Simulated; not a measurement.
Consider the formal exchange of groups at a B–Si bond: `C[SiH2]BBr` + `COCC=S` → `COBBr` + `C[SiH2]CC=S`.

Isolated molecules relaxed with PBE0-D4/def2-TZVP; ΔE leaves out vibrations. CBS: MP2 limit from def2 TZ/QZ plus the TZ coupled-cluster correction, frozen cores. Functionals use def2-TZVPP. B3LYP here is the variant with VWN-RPA as its local correlation; programs differ in this. For Br outer-core shells are correlated without core-valence functions, which leaves a few kJ/mol of doubt a bond. Scalar relativity is left out up to krypton. One conformer a species, not always the lowest.

```tsv
level	ΔE (kJ/mol)	difference from CCSD(T)/CBS
PBE-D4	-237.6	5.8
r2SCAN-D4	-248.2	-4.8
B3LYP-D4	-246.6	-3.2
ωB97X-V	-238.7	4.7
ωB97M-V	-248.6	-5.2
B2PLYP	-249.1	-5.7
PBE	-236.5	6.9
r2SCAN	-247.8	-4.4
PBE0	-240.1	3.3
B3LYP	-244.9	-1.5
SCS-MP2/def2-TZVPP	-249.6	-6.2
CCSD/def2-TZVPP	-241.3	2.1
HF/def2-QZVPP	-245.0	-1.6
MP2/def2-QZVPP	-258.7	-15.3
MP2/CBS(def2)	-259.0	-15.6
CCSD/CBS(def2)	-243.1	0.3
CCSD(T)/CBS	-243.4	0
```

Largest T1 diagnostic among the species: 0.015.

From PBE to PBE0 (25 % exact exchange), in def2-TZVPP and without D4, ΔE moves by −3.6 kJ/mol.

CCSD(T)/CBS has its own doubt, a few kJ/mol and more with outer-core shells, so smaller differences from it don't rank the levels.

Wall-clock times of runs on species here (8 to 13 atoms): PBE-D4/def2-TZVPP single point (4 runs), 1.1 to 3.1 s each; PBE0-D4/def2-TZVP vibrational analysis (3 runs), 51 s to 3.1 min each. They ran on 2 to 4 threads of Arm Neoverse V2 or Intel Xeon at 2.6 GHz (where recorded). Some hosts were shared, so the times are rough. The program was a development build.
